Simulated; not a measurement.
Isoelectronic series with 23 electrons, each ion in its NIST ground configuration. All-electron calculation, scalar-relativistic Kohn-Sham, PBE, spin-polarised, spherical densities, finite nucleus; open shells are filled with parallel spins first (spin-orbit coupling, left out, can overturn this in heavy ions); Fermi nuclear charge, rms radius of each element as measured or else 0.836 A^(1/3) + 0.57 fm. Program: a radial shooting solver on a logarithmic mesh with Libxc functionals. Total energies (hartree) and orbital eigenvalues (eV) (* marks an orbital that is empty in some or all of the ions):

ion    configuration  E (hartree)   3d down*   4s down*     4s up*
V       [Ar] 3d3 4s2   -949.06916    -3.6204    -4.2832    -4.9764
Ga8+        [Ar] 3d5  -1920.65479  -185.6426  -118.5968  -121.5819
Ag24+       [Ar] 3d5  -4981.69415  -1183.166  -711.8103  -716.9919
Cs32+       [Ar] 3d5   -7098.8414  -1977.317  -1187.316  -1193.744
Eu40+       [Ar] 3d5   -9634.4362  -2968.776  -1788.918  -1796.689
Lu48+       [Ar] 3d5  -12616.9700  -4159.047  -2524.564  -2533.797
Fr64+       [Ar] 3d5  -20083.7851  -7144.602  -4444.745  -4457.390
Am72+       [Ar] 3d5  -24683.1847  -8945.255  -5663.606  -5678.293
Lr80+       [Ar] 3d5  -29975.2197  -10955.36  -7089.684  -7106.726

Estimate the row of Au56+ ([Ar] 3d5).

Answer. E (hartree) -16083.8261; 3d down* -5550.160; 4s down* -3405.021; 4s up* -3415.867.

Time and hardware: 10 timed runs behind this took 0.1 to 0.12 s of wall time each (median 0.1 s), on one thread (processor not recorded).
